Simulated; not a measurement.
The input (input.yaml):

```yaml
crystal:
  periodic: [false, false, false]
  atoms:
    - { symbol: B, position_ang: [-0.029092, 0.435288, -0.356988] }
    - { symbol: F, position_ang: [0.197323, 0.066332, 2.127472] }
    - { symbol: Cl, position_ang: [1.378534, -0.479226, -0.963982] }
    - { symbol: O, position_ang: [-1.305139, -0.003338, -0.516812] }
    - { symbol: H, position_ang: [-1.336965, -0.900558, -0.906272] }
    - { symbol: H, position_ang: [0.131581, 1.54011, 0.086324] }
    - { symbol: H, position_ang: [0.190859, 0.958292, 1.852958] }
basis:
  gaussian: { orbitals: cc-pVDZ }
hamiltonian:
  xc: revpbe
  dispersion: d4
relax:
  f_tol: 0.03
  max_steps: 50
output:
  orbitals: {}
```

Launched with:

```bash
$ dft run input.yaml --threads 1 --pin off --max-ram 2048MiB --backend cpu --events-out ev --progress --plain --runs-dir out
```

Hardware: 1 thread of Arm Neoverse V2 (shared host).

Problem. Roughly how long does this run take, and how much memory?

Solution. 15 s, with a peak of 0.14 GiB, for 6 ionic steps.
